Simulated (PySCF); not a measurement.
Here is a job for PySCF.
```python
from pyscf import gto, scf, dft, solvent

mol = gto.Mole()
mol.atom = '''
    C    -0.00784167    1.11611200    0.31081817
    C     0.00437126   -1.10877415    0.33611934
    C     0.74234133    0.00016550   -0.34377631
    C    -0.73861092   -0.00805308   -0.35162749
    H    -0.01393707    1.17992953    1.39377732
    H    -0.01059335    2.08133280   -0.18052822
    H    -0.00115845   -1.14801157    1.42025042
    H     0.01227604   -2.08489068   -0.13315037
    H     1.50009494   -0.00423893   -1.09685445
    H    -1.48824206   -0.02082279   -1.11269693
'''
mol.basis = '6-31g*'
mol.verbose = 3
mol.build()

mf = dft.RKS(mol)
mf.xc = 'pbe'
mf = mf.PCM()
mf.with_solvent.method = 'IEF-PCM'
mf.with_solvent.eps = 35.688
mf.kernel()
mf.analyze()
```

**Question.** What number of basis functions does PBE/6-31G*, IEF-PCM(acetonitrile) (PySCF) give?

**Answer.** 68

**Question.** What HOMO energy does PBE/6-31G*, IEF-PCM(acetonitrile) give?

**Answer.** -5.61 eV

**Question.** Give the dipole moment at the level PBE/6-31G*, IEF-PCM(acetonitrile).

**Answer.** 0.86 D

**Question.** Predict the total energy from PBE/6-31G*, IEF-PCM(acetonitrile).

**Answer.** -155.7317 Eh

**Question.** Roughly what does it cost on one core?

**Answer.** about 13 core-seconds (a rough figure).
